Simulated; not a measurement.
Harmonic frequencies (cm⁻¹) at PBE0-D4/def2-TZVP from the program: 72, 221, 331, 397, 763, 845, 885, 1009, 1073, 1109, 1188, 1261, 1308, 1395, 1417, 1463, 1488, 1497, 3024, 3054, 3070, 3112, 3134, 3138.

Each molecule was computed in one conformer, which needn't be the lowest.

Task: Which molecule is it?
A. `C=CCS`
B. `CCC=S`
C. `C/C=C/S`
D. `OC([SiH3])S`

Result: B.

Wall times of runs on species here: PBE0-D4/def2-TZVP vibrational analysis (4 runs), 87 s to 3.2 min each. They ran on 2 threads of various AMD EPYC and Arm Neoverse processors (where recorded). Some shared hosts; development build.
